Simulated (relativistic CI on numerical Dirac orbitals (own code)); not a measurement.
## Electric-dipole lines of Og92+

Computed by Dirac-Coulomb-Breit CI, separate exchange-only KLI orbitals for each configuration, a model potential for QED, unscaled Slater integrals (own radial code, finite nucleus).

CI space (outside the closed core [Ne]): 3s2 3p6 3d8, 3s2 3p5 3d9, 3s2 3p4 3d10, 3s 3p6 3d9, 3s2 3p6 3d7 4s, 3p6 3d10, 3s 3p5 3d10, 3s2 3p6 3d7 4p, 3s2 3p6 3d7 4d, 3s2 3p6 3d6 4s2, 3s2 3p5 3d8 4s, 3s2 3p4 3d9 4s, 3s2 3p6 3d7 4f, 3s2 3p6 3d6 4s 4p, 3s2 3p4 3d9 4p, 3s2 3p5 3d8 4p, 3s2 3p6 3d6 4s 4d, 3s2 3p4 3d9 4d, 3s2 3p6 3d6 4p2, 3s2 3p6 3d7 5s, 3s2 3p5 3d7 4s2, 3s2 3p5 3d8 4d, 3s 3p5 3d9 4s, 3s2 3p6 3d7 5p, 3s2 3p6 3d6 4p 4d, 3s2 3p5 3d8 4f, 3s2 3p5 3d7 4s 4p, 3s2 3p6 3d7 5d, 3s2 3p6 3d7 5f, 3s 3p6 3d8 4s, 3s2 3p6 3d7 5g, 3s 3p5 3d9 4p, 3s2 3p5 3d7 4p2, 3s2 3p4 3d8 4s2, 3s2 3p6 3d7 6s, 3s 3p6 3d7 4s2. Levels of other configurations are missing.

```csv
λ vac (Å),Lower,Upper,A (s⁻¹),E lower (10³ cm⁻¹),E upper (10³ cm⁻¹)
1.7871,3s2 3p6 3d8 3F_4 [1],3s2 3p6 3d7 4f 3G°_5 [334],2.19e+15,0.0,55957.1
1.7899,3s2 3p6 3d8 1D_2 [2],3s2 3p6 3d7 4f 3D°_3 [341],2.43e+15,146.8,56014.6
1.7911,3s2 3p6 3d8 3F_4 [1],3s2 3p6 3d7 4f 3F°_4 [324],1.03e+15,0.0,55830.8
1.7924,3s2 3p6 3d8 3F_4 [1],3s2 3p6 3d7 4f 3G°_5 [319],5.41e+14,0.0,55791.2
1.7946,3s2 3p6 3d8 1D_2 [2],3s2 3p6 3d7 4f 1D°_2 [326],1.01e+15,146.8,55870.5
1.7948,3s2 3p6 3d8 3F_4 [1],3s2 3p6 3d7 4f 3F°_4 [308],9.97e+14,0.0,55715.4
1.7957,3s2 3p6 3d8 1S_0 [3],3s2 3p6 3d7 4f 3D°_1 [347],2.02e+15,478.7,56167.0
1.7976,3s2 3p6 3d8 1D_2 [2],3s2 3p6 3d7 4f 3D°_2 [316],5.67e+14,146.8,55775.2
1.7987,3s2 3p6 3d8 1D_2 [2],3s2 3p6 3d7 4f 3P°_1 [310],1.39e+15,146.8,55741.8
1.8004,3s2 3p6 3d8 3F_4 [1],3s2 3p6 3d7 4f 3D°_3 [296],7.41e+14,0.0,55541.9
2.1588,3s2 3p6 3d8 3F_4 [1],3s2 3p5 3d8 4s 3D°_3 [98],2.63e+14,0.0,46321.2
2.1618,3s2 3p6 3d8 3F_4 [1],3s2 3p5 3d8 4s 3F°_4 [95],1.16e+14,0.0,46257.7
2.1671,3s2 3p6 3d8 1G_4 [6],3s2 3p5 3d8 4s 1G°_4 [184],2.51e+14,5100.7,51246.0
2.1687,3s2 3p6 3d8 3F_2 [8],3s2 3p5 3d8 4s 3G°_3 [344],3.24e+14,9930.4,56040.4
2.1756,3s2 3p5 3d9 3F°_4 [10],3s2 3p4 3d9 4s 3F_4 [357],3.28e+14,10468.7,56432.1
2.1773,3s2 3p6 3d8 3F_4 [1],3s2 3p5 3d8 4s 3F°_4 [91],2.16e+14,0.0,45929.5
2.1809,3s2 3p6 3d8 1G_4 [6],3s2 3p5 3d8 4s 1H°_5 [167],2.66e+14,5100.7,50954.1
2.1814,3s2 3p6 3d8 3F_4 [1],3s2 3p5 3d8 4s 5F°_5 [87],8.86e+13,0.0,45842.3
2.1826,3s2 3p6 3d8 3F_3 [4],3s2 3p5 3d8 4s 3G°_4 [156],1.94e+14,4912.0,50728.7
2.1873,3s2 3p6 3d8 1D_2 [2],3s2 3p5 3d8 4s 3D°_3 [88],2.04e+14,146.8,45865.8
2.1895,3s2 3p6 3d8 3F_4 [1],3s2 3p5 3d8 4s 3G°_5 [83],2.38e+14,0.0,45673.0
2.3714,3s2 3p6 3d8 3F_4 [1],3s2 3p6 3d7 4p 3G°_5 [61],1.19e+14,0.0,42169.2
2.3779,3s2 3p6 3d8 3F_4 [1],3s2 3p6 3d7 4p 3F°_4 [55],9.66e+13,0.0,42054.0
2.7472,3s2 3p5 3d9 3F°_3 [15],3s2 3p4 3d10 1D_2 [193],4.26e+14,15724.4,52125.1
2.7547,3s2 3p6 3d8 1G_4 [6],3s2 3p5 3d9 3F°_3 [51],2.99e+14,5100.7,41402.0
2.8914,3s2 3p5 3d9 3F°_4 [10],3s 3p6 3d9 3D_3 [70],3.23e+14,10468.7,45054.4
7.3095,3s2 3p6 3d7 4p 3F°_4 [26],3s2 3p6 3d7 4d 3D_3 [155],6.76e+13,37002.3,50683.1
7.3211,3s2 3p6 3d7 4p 3F°_4 [26],3s2 3p6 3d7 4d 3F_4 [153],4.58e+13,37002.3,50661.4
7.3303,3s2 3p6 3d7 4p 3F°_3 [31],3s2 3p6 3d7 4d 3G_4 [173],5.82e+13,37359.2,51001.3
7.3319,3s2 3p6 3d7 4p 3G°_5 [27],3s2 3p6 3d7 4d 3G_5 [152],3.82e+13,37019.8,50658.8
7.3409,3s2 3p6 3d7 4p 3G°_5 [27],3s2 3p6 3d7 4d 3H_6 [151],5.79e+13,37019.8,50642.1
7.3443,3s2 3p6 3d7 4p 3I°_5 [54],3s2 3p6 3d7 4d 3K_6 [303],5.60e+13,42019.0,55635.1
7.3600,3s2 3p6 3d7 4p 3I°_6 [56],3s2 3p6 3d7 4d 3K_7 [307],5.72e+13,42117.5,55704.5
7.6637,3s2 3p6 3d7 4s 3H_6 [36],3s2 3p6 3d7 4p 3H°_6 [255],3.40e+13,40468.2,53516.6
7.6731,3s2 3p6 3d7 4s 3F_4 [21],3s2 3p6 3d7 4p 3D°_3 [137],5.97e+13,35406.0,48438.4
7.6742,3s2 3p6 3d7 4s 3F_4 [21],3s2 3p6 3d7 4p 3F°_4 [136],4.16e+13,35406.0,48436.6
7.6787,3s2 3p6 3d7 4s 5F_5 [20],3s2 3p6 3d7 4p 3G°_5 [135],3.49e+13,35342.1,48365.2
7.6819,3s2 3p6 3d7 4s 1H_5 [40],3s2 3p6 3d7 4p 1G°_4 [258],5.13e+13,40509.9,53527.5
7.6856,3s2 3p6 3d7 4s 3P_2 [22],3s2 3p6 3d7 4p 3D°_3 [139],5.07e+13,35576.7,48588.0
7.6912,3s2 3p6 3d7 4s 3D_3 [24],3s2 3p6 3d7 4p 3F°_4 [142],5.34e+13,35697.4,48699.3
7.6959,3s2 3p6 3d7 4s 5F_4 [32],3s2 3p6 3d7 4p 5G°_5 [241],5.14e+13,40297.3,53291.2
7.6971,3s2 3p6 3d7 4s 5F_5 [20],3s2 3p6 3d7 4p 5G°_6 [134],5.26e+13,35342.1,48334.1
7.7020,3s2 3p6 3d7 4s 5F_5 [34],3s2 3p6 3d7 4p 5G°_6 [243],5.14e+13,40360.7,53344.2
7.7167,3s2 3p6 3d7 4s 3H_6 [36],3s2 3p6 3d7 4p 3I°_7 [249],5.19e+13,40468.2,53427.1
9.2100,3s2 3p6 3d8 3F_4 [1],3s2 3p5 3d9 3D°_3 [12],1.74e+13,0.0,10857.8
```

Terms are leading LS components. Brackets give the number of a level in order of energy, since labels repeat. The list gives strong lines, with weight on those to low levels, without lines whose two gauges differ by over a factor of 2.5, among the lowest 400 of 9188 levels, so that lines to higher ones, which can be the strongest, are missing. Levels whose partners in the same complex of configurations lie outside the list can be far off, and so can their lines. Rates are taken at the computed energies, electric ones in the length gauge.

At this charge energies of transitions that change n are usually good to better than 1 %, and those within a shell (Δn = 0) to a few per cent.

LS names give the leading component of a level, which can be under half, so a name can repeat, a term be missing and a line seem to break the LS rules.

The calculation behind this took 15 s of wall time on one thread (processor not recorded).
